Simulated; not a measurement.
Reactions of C2H7ClOSSn (`C[O][Sn]([CH3])([SH])[Cl]`).

Gas-phase electronic energies from the program, PBE0-D4/def2-TZVP geometries. CCSD(T)/CBS is the MP2 limit (def2-TZVPP, def2-QZVPP) plus CCSD(T) − MP2 in def2-TZVPP, frozen cores. This one scheme is used for every species, atoms too. DFT in def2-TZVPP. No spin–orbit coupling; open shells (•) take unrestricted orbitals. Spin–orbit coupling would lower the free atoms: a little for C, Cl, O, S; strongly for Sn. def2 core potentials past Kr. For Ge, Se, Sn, Te outer-core shells are correlated without core-valence functions, so the limit isn't a true one: a few kJ/mol of doubt a bond, and 10 to 20 or more in all where bonds break to atoms. Scalar relativity is left out up to krypton. Each species was taken in one conformer, which may not be the lowest.

```tsv
reaction	ωB97M-V (eV)	HF/CBS(def2) (eV)
`C[O][Sn]([CH3])([SH])[Cl]` → `[CH2]` (triplet) + `C[O][SnH]([SH])[Cl]`	4.97	3.37
`C[O][Sn]([CH3])([SH])[Cl]` + `O[SiH](F)[TeH]` → `C[Te][SiH](O)F` + `C[O][SnH]([SH])[Cl]`	0.44	0.43
`C[O][Sn]([CH3])([SH])[Cl]` → 2 C• + Cl• + 7 H• + O• + S• + Sn•	46.53	33.30
`C[O][Sn]([CH3])([SH])[Cl]` + `[CH3][GeH]([OH])[SeH]` → `C[O][GeH]([CH3])[SeH]` + `C[O][SnH]([SH])[Cl]`	1.01	0.93
`C[O][Sn]([CH3])([SH])[Cl]` + HCl → `C[O][Sn]([SH])([Cl])[Cl]` + CH₄	-0.96	-1.10
`C[O][Sn]([CH3])([SH])[Cl]` + H₂ → `C[O][SnH]([CH3])[SH]` + HCl	0.88	0.81
`C[O][Sn]([CH3])([SH])[Cl]` + H₂ → `C[O][SnH]([SH])[Cl]` + CH₄	-0.29	-0.51
`C[O][Sn]([CH3])([SH])[Cl]` + H–F → `C[O][Sn]([CH3])([F])[SH]` + HCl	0.32	0.31
`C[O][Sn]([CH3])([SH])[Cl]` → dimethyl ether + `[SH][Sn][Cl]`	0.71	0.49
`C[O][Sn]([CH3])([SH])[Cl]` + NH₃ → `C[O][Sn]([CH3])([NH2])[Cl]` + H₂S	0.66	0.63
```

Q: Give the CCSD(T)/CBS values in the same order. (An estimate is asked.)

A: The calculation gave: 5.00, 0.44, 46.73, 1.09, -0.92, 0.92, -0.21, 0.38, 0.87, 0.67 eV.

Largest T1 diagnostic: 0.015, for `[SH][Sn][Cl]`.

Wall-clock times of runs on species here (2 to 14 atoms): B97M-V/def2-TZVPP single point (11 runs), 0.15 to 10 s each on 2 to 4 threads; PBE0-D4/def2-TZVP vibrational analysis (11 runs), 0.15 s to 2.4 min each on 2 to 4 threads; MP2/def2-QZVPP single point (12 runs), 3.7 to 26 s each on 2 to 4 threads, plus one NVIDIA H100 GPU for 6 of the runs; PBE0-D4/def2-TZVP relaxation (19 runs), 0.15 s to 2.7 min each on 2 to 4 threads, plus one NVIDIA H100 GPU for 6 of the runs. They ran on various AMD EPYC and Arm Neoverse processors (where recorded). Some hosts and some GPUs were shared with other jobs. The program was a development build.
